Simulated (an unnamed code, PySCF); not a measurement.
Process, species as SMILES: C[SiH2]O[SiH2]C → [CH2][SiH2]O[SiH2]C + H atom (the C-H bond at the site shown breaks; other sites are not compared here)
Each molecule is optimised on its own at B3LYP-D3(BJ)/def2-TZVP (unnamed code), one conformer each, not searched for the lowest.
Geometry of the first species:
```
O
Si 1 1.6405
Si 1 1.6405 2 147.22
H 3 1.4845 1 109.29 2 60.66
H 2 1.4845 1 109.30 3 -60.48
H 3 1.4846 4 108.28 1 118.97
H 2 1.4846 5 108.28 1 -118.97
C 2 1.8623 5 110.45 7 -121.06
H 8 1.0917 2 110.90 5 -59.90
H 8 1.0917 9 108.20 2 121.85
H 8 1.0927 9 108.10 10 116.84
C 3 1.8623 4 110.45 6 121.07
H 12 1.0917 3 110.92 4 -179.53
H 12 1.0917 13 108.20 3 121.84
H 12 1.0927 13 108.10 14 116.84
```

Quantity: bond dissociation energy (enthalpy at 298 K, with B3LYP-D3(BJ) rigid-rotor harmonic-oscillator terms from PySCF), in eV. Cores are frozen in the correlated levels unless marked. Open shells are spin-unrestricted. No spin-orbit coupling. No relativistic terms. CBS marks a two-point X^-3 extrapolation of the correlation energy; Hartree-Fock from the larger set.

| level | program | bond dissociation energy (eV) |
|---|---|---|
| HF/6-31G* | unnamed code | 3.25 |
| revPBE/def2-TZVPD | unnamed code | 4.17 |
| r2SCAN-D4/def2-TZVPD | unnamed code + dftd4 | 4.19 |
| PBE0/def2-SVP | unnamed code | 4.29 |
| MP2/6-31G* | unnamed code | 4.04 |
| CCSD(T)/cc-pV(T+d)Z | unnamed code | 4.36 |
| CCSD(T)/CBS(cc-pV(T+d)Z,cc-pV(Q+d)Z) | unnamed code | 4.42 |
